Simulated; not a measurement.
C$_{2}$H$_{9}$AlOSi, SMILES `C[O][Al]([CH3])[SiH3]`. The species carries charge 0 and has multiplicity 1.

Cartesian coordinates in Å:
```
C 0.540 2.383 -0.336
O -0.247 1.453 0.344
Al -0.381 -0.234 0.339
C -1.694 -1.028 1.533
Si 1.097 -1.507 -1.160
H -0.096 3.088 -0.882
H 1.144 2.959 0.374
H 1.222 1.913 -1.057
H -2.209 -0.269 2.126
H -1.225 -1.739 2.220
H -2.448 -1.589 0.970
H 2.144 -2.241 -0.388
H 1.811 -0.653 -2.153
H 0.341 -2.537 -1.931
```

(1) List the harmonic frequencies (cm⁻¹, unscaled) at PBE0-D4/def2-TZVP. (Estimate.)

Answers

(1) The calculation gave: 14, 23, 91, 99, 116, 130, 180, 223, 355, 421, 446, 611, 643, 685, 757, 863, 938, 940, 1176, 1190, 1215, 1226, 1439, 1439, 1484, 1493, 1501, 2188, 2195, 2200, 3000, 3038, 3064, 3078, 3112, 3136.

Wall-clock times of runs on this molecule (14 atoms): PBE0-D4/def2-TZVP relaxation, 2.7 min; PBE0-D4/def2-TZVP vibrational analysis, 3.8 min. They ran on 4 threads of Intel Xeon Platinum 8259CL. The hosts were shared, and the program was a development build.
